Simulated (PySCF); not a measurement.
**Telling isomers of C₈H₈O apart by NMR**

Computational details: couplings computed with B3LYP/pcJ-1 (spin–dipole term left out of most H,H and C,H couplings), PBE0/pcSseg-1 with gauge-including orbitals, structure optimised with PBE0-D3(BJ)/def2-SVP, in PySCF 2.14.0 with density-fitted response routines (non-relativistic, no solvent, equivalent nuclei averaged, single conformer).

Chemical shifts δ = σref − σ; 1H (σref 31.27), 13C (σref 184.41) vs TMS, all at this level. Multiplet labels drop J under 1 Hz and among equivalent protons, and merge close values. Unscaled 3J(H,H) run several per cent high. Shifts are as computed. Against solution values, carbons near 30 ppm lie about +2 ppm off and those near 130 ppm about +5 ppm (rms about the fit 1.9 ppm; single classes can miss by 10 ppm). Of 1328 compounds with measured shifts, 309 miss one by over three times the rms of a fit or turn the order of signals round; such compounds aren't used in these exercises. Signals without a measured value on file couldn't be tested in this way; 1H shifts scatter by 0.2 ppm about their fit, and single ones miss by 0.5 ppm.

(1) Tabulate the signals of `Cc1cccccc1=O`, `O=CCc1ccccc1` and their relative energies.

(2) What is the quickest way to tell Cc1cccccc1=O from O=CCc1ccccc1?

Answers

(1) 
```json
{"SMILES": "Cc1cccccc1=O", "carbon types": "2×C 5×CH 1×CH3", "δC": "185.7, 165.3, 149.5, 140.5, 139.5, 138.4, 137.9, 27.5", "δH": "7.25 (m, 1H), 7.06 (m, 1H), 7.06 (m, 1H), 6.92 (m, 1H), 6.88 (m, 1H), 2.22 (t, 3H)", "E rel. (kcal/mol)": "15.3"}
{"SMILES": "O=CCc1ccccc1", "carbon types": "1×C 6×CH 1×CH2", "δC": "200.5, 136.8, 136.0, 134.9, 133.3, 55.5", "δH": "9.38 (t, 1H), 7.54 (m, 2H), 7.44 (m, 1H), 7.38 (m, 2H), 3.37 (d, 2H)", "E rel. (kcal/mol)": "0.0"}
```

Energies are electronic energies at PBE0/pcSseg-1 on these geometries, without zero-point or thermal terms, each for the one conformer computed, which needn't be the lowest.

(2) Count the carbon signals: 8 against 6. The first has a methyl carbon on an unsaturated ring (CH3) at 27.5 ppm, the second an sp3 CH2 α to a carbonyl at 55.5 ppm. Their most deshielded carbons lie at 185.7 and 200.5 ppm. In the proton spectra the most deshielded non-exchanging signals are 7.25 (m, 1H) and 9.38 (t, J = 3.5 Hz, 1H).

Wall times with 17 atoms in the input: PBE0/pcSseg-1 NMR shielding (2 runs), 25 to 28 s each; B3LYP/pcJ-1 indirect spin-spin coupling (2 runs), 70 to 85 s each. They ran on one thread (processor not recorded). This isn't a like-for-like benchmark.
